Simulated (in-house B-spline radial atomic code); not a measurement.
Atomic self-consistent-field run: Rb IX (Rb8+). Level of theory: scalar-relativistic (X2C) PBE, spin-polarised, spherical fractional occupations, Fermi nucleus of rms radius 4.2036 fm; calculated with an all-electron radial atomic-structure program (B-spline basis).

Command:
```bash
python run_scf.py task.json out
```
Settings (nuclear radius in fm, mass in u):
```
Z                37
configuration    [Ar] 3d10 4s1
hamiltonian      x2c
method           pbe,pbe
spin_polarised   True
nucleus          fermi
rms_radius       4.2036
atomic_mass      84.91179
speed_of_light   137.035999084
```

Output (hartree, bohr):
```
 radial grid: 66 intervals, B-splines of order 8, outer radius 11.954 bohr

 iter        energy (Eh)    residual
    1       -2936.686527    1.29e+00
    2       -2951.017008    1.00e+00
    3       -2961.485289    2.04e-01
    4       -2962.011063    3.75e-02
    5       -2962.019730    2.26e-02
    6       -2962.026174    1.81e-03
    7       -2962.026203    3.74e-05
    8       -2962.026203    1.30e-06
    9       -2962.026203    6.00e-08

 total energy                     -2962.02620
 kinetic                            3046.6847
 electron-nucleus                  -7008.0346
 Hartree                            1096.6696
 exchange-correlation                -97.3459

 orbital      occ     eigenvalue          <r>       <r^2>       <1/r>       r_max
 1s up      1.000      -556.8650    0.0398506  0.00215116     38.8655     0.02577
 1s down    1.000      -556.8576    0.0398508  0.00215118     38.8653     0.02577
 2s up      1.000       -78.6716     0.177441   0.0371856      8.6075      0.1495
 2s down    1.000       -78.6670     0.177443   0.0371857     8.60727      0.1495
 2p up      3.000       -70.3273     0.154862   0.0293508     8.26145      0.1194
 2p down    3.000       -70.3225     0.154863   0.0293511     8.26134      0.1194
 3s up      1.000       -15.7786     0.508323    0.296619     2.85153      0.4503
 3s down    1.000       -15.7666     0.507951    0.296097     2.85309      0.4504
 3p up      3.000       -13.0919     0.515228    0.309724     2.67499      0.4455
 3p down    3.000       -13.0787     0.514627    0.308872     2.67737      0.4455
 3d up      5.000        -8.6410     0.515173    0.322192     2.42023      0.3911
 3d down    5.000        -8.6257     0.513693        0.32     2.42481      0.3909
 4s up      1.000        -5.2871      1.24671     1.74407     1.09783       1.157
```


One-electron X2C: radii and densities carry no picture-change correction, so inner-shell <1/r> comes out high (for 1s by about 2 % at Z = 33, 5 % at 54, 10 % at 75, 30 % at 118) and <r> low.

Time and hardware: a run of the calculation behind this took 0.23 s of wall time on one thread (processor not recorded).
